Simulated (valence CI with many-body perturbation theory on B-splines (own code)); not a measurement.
## Lr LXXII: electric-dipole lines

Computed by relativistic CI+MBPT: four valence electrons over a frozen Dirac-Fock core [Ar] 3d10, radial functions for each j: 11 s, 11 p, 9 d, 7 f, 5 g, 2 h, 1 i, with the one-electron correlation potential Σ1, the two-electron term Σ2, the three-electron term Σ3, Breit, model QED; selected CI, second order for the rest (own B-spline code, finite nucleus).

The last digits are not significant, and no measured levels were compared; by estimate large intervals hold to a few tenths of a per cent, small ones and those within an open d or f shell to about a per cent.

Lines 51 to 100 of 251 in falling wavelength, among levels below 14524 × 10³ cm⁻¹, chosen from the strongest by gf and those to the six lowest levels. Wavelengths and rates use the calculated energies. Electric multipoles are in the length gauge, E1 and E2 with the static RPA response of the core. Weak lines are less certain than strong ones. Lines between different terms over intervals too small for the method are left out, as are lines whose strength nearly cancels. The highest levels of a list are the least certain.

Levels are named by their leading jj configuration (3d3/2^4 stands for four electrons in 3d with j = 3/2), which in mixed levels can hold well under half, so a name can repeat and another be missing. Letters in brackets count levels of one name in rising energy.

```csv
λ vac (nm),Upper,Lower,A (s⁻¹),log gf,Branch %
6.057,(4s 4p1/2^2 4p3/2) J=1,(4s^2 4p1/2 4p3/2) J=1,3.29e+10,-1.27,0.5
6.056,(4s 4p1/2 4p3/2 4d3/2) J=2 [d],(4s^2 4p3/2 4d3/2) J=3,7.78e+10,-0.67,0.3
5.919,(4p1/2^2 4p3/2 4d3/2) J=2,(4s 4p1/2 4p3/2 4d3/2) J=3 [a],9.96e+10,-0.58,2.2
5.664,(4p1/2^2 4p3/2^2) J=2,(4s 4p1/2 4p3/2^2) J=2 [a],4.12e+10,-1.00,0.4
5.184,(4s 4p1/2^2 4d3/2) J=1,(4s 4p1/2^2 4p3/2) J=1,6.05e+10,-1.14,36.8
5.142,(4s 4p1/2 4p3/2 4d3/2) J=2 [a],(4s 4p1/2 4p3/2^2) J=3,5.12e+10,-0.99,2.2
5.043,(4s 4p1/2^2 4d3/2) J=2,(4s 4p1/2^2 4p3/2) J=1,1.19e+10,-1.64,7.1
5.005,(4s 4p1/2 4p3/2 4d3/2) J=2 [b],(4s 4p1/2 4p3/2^2) J=2 [b],5.54e+10,-0.98,0.6
4.937,(4p1/2^2 4p3/2 4d3/2) J=2,(4p1/2^2 4p3/2^2) J=2,6.43e+10,-0.93,1.4
4.900,(4s^2 4p1/2 4d3/2) J=2,(4s^2 4p1/2 4p3/2) J=2,5.36e+10,-1.02,93.8
4.778,(4s^2 4p1/2 4d3/2) J=2,(4s^2 4p1/2 4p3/2) J=1,3.54e+09,-2.22,6.2
4.741,(4s 4p1/2^2 4d3/2) J=1,(4s 4p1/2^2 4p3/2) J=2,1.78e+10,-1.74,10.8
4.623,(4s 4p1/2^2 4d3/2) J=2,(4s 4p1/2^2 4p3/2) J=2,6.58e+10,-0.98,39.4
4.359,(4s^2 4p1/2 4d3/2) J=1,(4s^2 4p1/2 4p3/2) J=2,2.24e+07,-4.72,0.0
4.262,(4s^2 4p1/2 4d3/2) J=1,(4s^2 4p1/2 4p3/2) J=1,3.97e+10,-1.49,0.2
4.015,(4s 4p1/2^2 4d5/2) J=3,(4s^2 4p1/2 4d3/2) J=2,3.20e+08,-3.27,0.0
3.968,(4s 4p1/2^2 4f7/2) J=3,(4s 4p1/2^2 4d5/2) J=2,5.05e+11,-0.08,75.9
3.931,(4s^2 4p1/2 4f7/2) J=3,(4s^2 4p1/2 4d5/2) J=3,4.93e+10,-1.10,7.4
3.924,(4s^2 4p1/2 4f7/2) J=4,(4s^2 4p1/2 4d5/2) J=3,5.14e+11,0.03,99.9
3.906,(4s^2 4p1/2 4f7/2) J=3,(4s^2 4p1/2 4d5/2) J=2,6.12e+11,-0.01,92.5
3.884,(4s 4p1/2^2 4f7/2) J=4,(4s 4p1/2^2 4d5/2) J=3,4.68e+11,-0.02,80.3
3.854,(4s 4p1/2^2 4d5/2) J=2,(4s^2 4p1/2 4d3/2) J=2,1.86e+09,-2.68,0.1
3.755,(4s^2 4p3/2^2) J=2,(4s^2 4p1/2 4d3/2) J=2,2.00e+06,-5.68,0.0
3.455,(4s 4p1/2 4p3/2 4d5/2) J=1 [a],(4s 4p1/2 4p3/2^2) J=1 [b],2.32e+11,-0.90,12.5
3.388,(4s 4p1/2 4p3/2 4d5/2) J=2 [b],(4s 4p1/2 4p3/2^2) J=2 [b],4.64e+11,-0.40,10.1
3.379,(4s 4p1/2 4p3/2 4d5/2) J=2 [b],(4s 4p1/2 4p3/2^2) J=1 [a],1.42e+11,-0.92,3.1
3.326,(4s 4p1/2 4p3/2 4d5/2) J=1 [b],(4s 4p1/2 4p3/2^2) J=1 [b],2.80e+11,-0.86,5.0
3.300,(4s 4p1/2 4p3/2 4d5/2) J=1 [b],(4s 4p1/2 4p3/2^2) J=2 [b],2.19e+11,-0.97,3.9
3.297,(4s 4p1/2 4p3/2 4d5/2) J=1 [a],(4s 4p1/2 4p3/2^2) J=0,4.58e+11,-0.65,24.7
3.296,(4s 4p1/2 4p3/2 4d5/2) J=3 [a],(4s 4p1/2 4p3/2^2) J=3,1.12e+11,-0.89,5.3
3.294,(4s 4p1/2^2 4d5/2) J=2,(4s 4p1/2^2 4p3/2) J=1,1.08e+12,-0.06,77.3
3.269,(4s^2 4p3/2 4d5/2) J=2,(4s^2 4p3/2^2) J=2,9.49e+11,-0.12,95.0
3.249,(4s^2 4p1/2 4d5/2) J=2,(4s^2 4p1/2 4p3/2) J=2,1.90e+11,-0.82,11.9
3.242,(4s 4p1/2 4p3/2 4d5/2) J=1 [c],(4s 4p1/2 4p3/2^2) J=1 [b],2.58e+11,-0.91,4.5
3.241,(4s 4p1/2 4p3/2 4d5/2) J=2 [a],(4s 4p1/2 4p3/2^2) J=2 [a],9.21e+11,-0.14,32.4
3.237,(4s 4p1/2 4p3/2 4d5/2) J=3 [b],(4s 4p1/2 4p3/2^2) J=3,8.92e+11,-0.01,27.0
3.237,(4s 4p1/2 4p3/2 4d5/2) J=0,(4s 4p1/2 4p3/2^2) J=1 [b],1.35e+12,-0.67,38.0
3.233,(4s^2 4p1/2 4f5/2) J=2,(4s^2 4p1/2 4d3/2) J=1,7.30e+11,-0.24,73.6
3.232,(4s^2 4p1/2 4d5/2) J=3,(4s^2 4p1/2 4p3/2) J=2,1.28e+12,0.15,100.0
3.224,(4s 4p1/2 4p3/2 4d5/2) J=2 [c],(4s 4p1/2 4p3/2^2) J=1 [b],2.35e+11,-0.74,2.4
3.221,(4s^2 4p3/2^2) J=2,(4s 4p1/2^2 4p3/2) J=1,1.56e+10,-1.92,79.8
3.213,(4s 4p1/2^2 4d5/2) J=3,(4s 4p1/2^2 4p3/2) J=2,1.22e+12,0.12,93.3
3.209,(4s 4p1/2 4p3/2 4d5/2) J=1 [c],(4s 4p1/2 4p3/2^2) J=1 [a],1.29e+12,-0.22,22.5
3.204,(4s 4p1/2 4p3/2 4d5/2) J=0,(4s 4p1/2 4p3/2^2) J=1 [a],5.90e+11,-1.04,16.7
3.203,(4s 4p1/2 4p3/2 4d5/2) J=4 [b],(4s 4p1/2 4p3/2^2) J=3,8.22e+11,0.06,34.0
3.200,(4s 4p1/2 4p3/2 4d5/2) J=2 [c],(4s 4p1/2 4p3/2^2) J=2 [b],2.78e+11,-0.67,2.8
3.196,(4s^2 4p3/2 4d5/2) J=1,(4s^2 4p3/2^2) J=0,1.55e+12,-0.15,84.2
3.195,(4s^2 4p1/2 4d5/2) J=2,(4s^2 4p1/2 4p3/2) J=1,1.40e+12,0.03,88.1
3.192,(4s 4p1/2 4p3/2 4d5/2) J=2 [c],(4s 4p1/2 4p3/2^2) J=1 [a],8.77e+11,-0.17,9.0
3.188,(4s 4p1/2 4p3/2 4d5/2) J=2 [b],(4s 4p1/2 4p3/2^2) J=3,2.94e+11,-0.65,6.4
```

(1) How does gf follow from A for the line at 3.300 nm?

## Answers

(1) gf = 1.4992 × (2J+1)_upper × A / σ², with σ = 3030020 cm⁻¹ and 2J+1 = 3: gf = 0.108.

Time and hardware: the run behind this took 3.2 min (wall time) on one thread of Arm Neoverse V2. The host was shared with other jobs.
